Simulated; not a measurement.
Species: neutral oganesson. Configuration: [Rn] 5f14 6d10 7s1 7p6 7d1 (a chosen configuration; the ground configuration is not known). All-electron calculation, scalar-relativistic Kohn-Sham, LDA (Slater exchange, Perdew-Wang correlation), spin-polarised, spherical densities, finite nucleus; open shells are filled with parallel spins first (spin-orbit coupling, left out, can overturn this in heavy ions); Fermi nuclear charge, rms radius 6.14 fm (estimated from 0.836 A^(1/3) + 0.57 fm). Program: a radial shooting solver on a logarithmic mesh with Libxc functionals.

Normalised radial functions P(r) = r R(r), r in bohr:

r,6d up,7p up,7d down
0.000862,0.0000,0.0025,0.0000
0.001226,0.0001,0.0043,0.0000
0.001743,0.0002,0.0072,0.0000
0.002478,0.0005,0.0119,0.0001
0.003524,0.0012,0.0194,0.0002
0.005011,0.0029,0.0309,0.0004
0.007068,0.0068,0.0472,0.0010
0.01005,0.0158,0.0685,0.0022
0.01429,0.0352,0.0904,0.0050
0.02032,0.0738,0.1006,0.0105
0.02889,0.1405,0.0784,0.0199
0.04108,0.2296,0.0058,0.0325
0.05841,0.2913,-0.0952,0.0412
0.08306,0.2163,-0.1298,0.0305
0.1181,-0.0684,-0.0024,-0.0099
0.1679,-0.3671,0.1706,-0.0519
0.2388,-0.2291,0.0778,-0.0316
0.3395,0.3496,-0.2136,0.0505
0.4828,0.5103,-0.1313,0.0692
0.6865,-0.2103,0.2950,-0.0379
0.9761,-0.9535,0.2780,-0.1279
1.388,-0.9375,-0.2947,-0.0616
1.958,-0.4830,-0.7144,0.1114
2.784,-0.1343,-0.6370,0.2762
3.958,-0.0185,-0.3146,0.3558
5.628,-0.0010,-0.0870,0.3511
8.003,0.0000,-0.0120,0.2985
11.38,0.0000,-0.0006,0.2072
16.18,0.0000,0.0000,0.1001
23.01,0.0000,0.0000,0.0285

6d up: eigenvalue -42.488 eV, 3 radial nodes at r = 0.110, 0.277, 0.634 bohr, <r> = 1.29 bohr, 90 % of the charge inside 1.87 bohr. 7p up: eigenvalue -11.430 eV, 5 radial nodes at r = 0.0420, 0.119, 0.262, 0.539, 1.18 bohr, <r> = 2.53 bohr, 90 % of the charge inside 3.67 bohr. 7d down (empty): eigenvalue -0.468 eV, 4 radial nodes at r = 0.110, 0.276, 0.621, 1.59 bohr, <r> = 7.35 bohr, 90 % of the charge inside 12.4 bohr.

Timing: the run behind this took 0.43 s on one thread (processor not recorded).
